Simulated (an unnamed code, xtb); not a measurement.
Final energies of CH9NSi2 (drawn as C[Si@H](N)[SiH3]), multiplicity 1 in kcal/mol relative to the start "every atom displaced at random, sigma 0.30 A", each level at its own relaxed geometry (xtb for GFN2-xTB, else the unnamed code in def2-TZVP; the unnamed code runs restricted). A few starts can't show that the lowest structure is among them.

The structure taken as zero, at PBE0/def2-TZVP:

```xyz
13

C     -1.4266    -1.1328    -0.0312
Si    -0.0750     0.0148     0.5644
N     -0.6843     1.6323     0.5505
Si     1.8164    -0.0316    -0.8246
H     -1.7394    -0.8791    -1.0461
H     -2.3012    -1.0688     0.6227
H     -1.0840    -2.1704    -0.0222
H      0.3587    -0.4715     1.9156
H     -0.0490     2.4036     0.6810
H     -1.5686     1.8295     0.9941
H      1.4514     0.1717    -2.2545
H      2.7795     1.0410    -0.4423
H      2.5220    -1.3388    -0.7074
```
Charge 0, spin multiplicity 1.

Some of these ends are very flat (a mode under 20 cm⁻¹), so their symmetry is not resolved and earns no star.

```
start                                               ends at PBE0 as  GFN2-xTB   PBE        PBE0
--------------------------------------------  ---------------------  --------  ----  ----------
every atom displaced at random, sigma 0.30 A        same bonds (C1)       0.0   0.0         0.0
positions of C1 and Si2 exchanged             NC([SiH3])[SiH3] (Cs)      16.8  35.2  (withheld)
```

Estimate the withheld PBE0 energies.


- positions of C1 and Si2 exchanged, PBE0: 35.5
